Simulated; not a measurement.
Q: Charge is removed step by step from the 7s level of Ds, starting from [Rn] 5f14 6d9 7s1. Level of theory: scalar-relativistic Kohn-Sham, BLYP, spin-unpolarised, spherical densities, finite nucleus; Fermi nuclear charge, rms radius 6.05 fm (estimated from 0.836 A^(1/3) + 0.57 fm) (a radial shooting solver on a logarithmic mesh with Libxc functionals). At the starting occupation the eigenvalue is -7.897 eV. Estimate the energy to remove one whole electron from this level, the eigenvalue at the end, and how far E(n) bends from a straight line.

A: Delta-SCF 11.700 eV; final eigenvalue -15.653 eV; the deviation from the straight line is -0.970 eV at 0.5 electron removed, the largest on the grid computed. Slater's transition state (half an electron removed) gives 11.675 eV. Integrating minus the eigenvalue over the occupation (Janak's theorem) gives 11.709 eV. In this scalar-relativistic scheme the density is built from large components alone, so the theorem holds only approximately. The mean slope of the eigenvalue, de/dn, is 7.76 eV per electron.

Cost: 9 timed runs behind this needed 0.24 to 0.26 s of wall time each (median 0.25 s), on one thread (processor not recorded).
